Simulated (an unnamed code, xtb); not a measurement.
One start relaxed at several levels (xtb for GFN2-xTB, else the unnamed code in def2-TZVP; correlated levels with the program's default frozen cores; the unnamed code runs restricted): Ge2Cl2, start arrangement: twisted.

```xyz
4

Ge     0.1521    -1.2597    -0.6117
Ge     0.8938     0.3124     1.0430
Cl    -0.1913    -0.2190    -2.5413
Cl    -0.8546     1.1663     2.1100
```
Charge 0, spin multiplicity 1.

MP2 started from a stationary point reached with PBE0-D3(BJ)/def2-TZVP. Bonds are judged by distance (1.2 times the sum of covalent radii, 1.32 for bridging hydrogen, 1.5 where pieces are held stiffly; atoms across a flat four-ring of two O, N, S or halogen bridges, and doubly bridged s-block atoms, are not joined).

```
level        first stationary point  lowering from it (kcal/mol)                                                              final structure  point group  Cl–Ge bonds (Å)  Ge–Ge bonds (Å)  lowest mode (cm⁻¹)  rough cost (core-s, shared machine)
-----------  ----------------------  ---------------------------  ---------------------------------------------------------------------------  -----------  ---------------  ---------------  ------------------  -----------------------------------
GFN2-xTB                    minimum                          0.0  three-dimensional, 5 bonds (2 Cl with 2 neighbours, 2 Ge with 3 neighbours)          C2v            2.407            2.446                 100                                    -
PBE0-D3(BJ)                 minimum                          0.0  three-dimensional, 5 bonds (2 Cl with 2 neighbours, 2 Ge with 3 neighbours)          C2v            2.423            2.481                 134                                  100
MP2                         minimum                          0.0  three-dimensional, 5 bonds (2 Cl with 2 neighbours, 2 Ge with 3 neighbours)          C2v                ?                ?                   ?       200 (from a pre-relaxed start)
```

Question: Estimate the withheld MP2 entries.

Answer: 
- MP2, Cl–Ge bonds (Å): 2.406
- MP2, Ge–Ge bonds (Å): 2.462
- MP2, lowest mode (cm⁻¹): 146
